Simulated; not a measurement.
Reactions of CH5ClINSi (`NC[SiH](Cl)I`).

Program: an electronic-structure code. Geometries: PBE0-D4/def2-TZVP. ΔE: electronic, gas phase. CBS: MP2 limit from def2 TZ/QZ plus the TZ coupled-cluster correction, frozen cores. This one scheme is used for every species, atoms too. Functionals use def2-TZVPP. Open shells (•) are unrestricted, without spin–orbit coupling. Spin–orbit coupling would lower the free atoms: a little for C, Cl, Si; strongly for I. Elements past krypton have def2 core potentials. For Ge, I outer-core shells are correlated without core-valence functions, so the limit isn't a true one: a few kJ/mol of doubt a bond, and 10 to 20 or more in all where bonds break to atoms. Scalar relativity is left out up to krypton. One conformer a species, not always the lowest.

```tsv
reaction	HF/CBS(def2) (kcal/mol)	MP2/CBS(def2) (kcal/mol)	PBE-D4 (kcal/mol)	PBE0-D4 (kcal/mol)	CCSD(T)/CBS(def2) (kcal/mol)
`NC[SiH](Cl)I` + CH₃OH → `CO[SiH](Cl)I` + CH₃NH₂	-29.8	-25.8	-22.9	-23.6	-25.6
`NC[SiH](Cl)I` + H₂ → `C[SiH](Cl)I` + NH₃	-32.2	-28.6	-26.9	-28.1	-28.7
`NC[SiH](Cl)I` + `[OH][GeH3]` → `NC[O][GeH3]` + `Cl[SiH2]I`	8.1	14.2	11.5	12.0	12.4
`NC[SiH](Cl)I` + H–F → `F[SiH](Cl)I` + CH₃NH₂	-40.1	-31.7	-30.9	-31.1	-32.4
`NC[SiH](Cl)I` → C• + Cl• + 5 H• + I• + N• + Si•	564.8	811.1	807.7	795.7	796.3
`NC[SiH](Cl)I` + HCl → `NC[SiH](Cl)Cl` + HI	-5.0	-1.7	-4.1	-3.7	-3.1
```

Largest T1 diagnostic: 0.012, for Si•.

Wall-clock times of runs on species here (2 to 11 atoms): PBE0-D4/def2-TZVPP single point (15 runs), 0.05 to 7 s each; PBE0-D4/def2-TZVP vibrational analysis (13 runs), 0.15 s to 4.9 min each. They ran on 2 to 4 threads of various AMD EPYC, Arm Neoverse and Intel Xeon processors (where recorded). Some hosts were shared with other jobs. The program was a development build.
